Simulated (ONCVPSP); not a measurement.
## Dy: ONCV pseudisation with PBE, scalar-relativistic reference atom.

Dy (Z = 66), optimised norm-conserving Vanderbilt (ONCV), made with ONCVPSP 4.0.1 (PBE, scalar-relativistic). Core [Kr], reference 4d10 4f10 5s2 5p6 6s1.5 6p0.5. Waves: 5s+6s: rc 2.05 bohr, ncon 5, nbas 9, qcut 5.4 1/bohr, 2 projectors; 5p+6p: rc 2.70 bohr, ncon 3, nbas 8, qcut 6.2 1/bohr, 3 projectors, debl 1.7 Ha; 4d: rc 0.75 bohr, ncon 3, nbas 8, qcut 21.4 1/bohr, 2 projectors, debl 2.7 Ha; 4f: rc 1.00 bohr, ncon 4, nbas 9, qcut 15.2 1/bohr, 2 projectors, debl 2.8 Ha. Local part: polynomial inside 0.65 bohr (lpopt 5, dvloc0 0 Ha). Core correction: Teter function, fcfact 3, rcfact 1.6.

All-electron outer shells of the reference configuration (PBE, scalar-relativistic, ld1.x):

| shell | level (eV) | outermost node (bohr) | outermost maximum (bohr) |
| --- | --- | --- | --- |
| 4p | -292.33 | 0.28 | 0.51 |
| 4d | -153.74 | 0.26 | 0.53 |
| 5s | -49.68 | 0.63 | 1.16 |
| 5p | -26.10 | 0.67 | 1.33 |
| 6s | -4.17 | 1.57 | 3.44 |
| 4f | -3.84 | – | 0.54 |
| 6p | -1.49 | 1.92 | 4.76 |

Is a potential produced?

No. ONCVPSP 4.0.1 stopped with "sratom123: lschfb convergence ERROR n,l,iter= 4 3 4": the all-electron bound-state solver failed for one shell.

Time and hardware: the ONCVPSP run behind this lasted 0.06 s of wall time on one thread (processor not recorded).
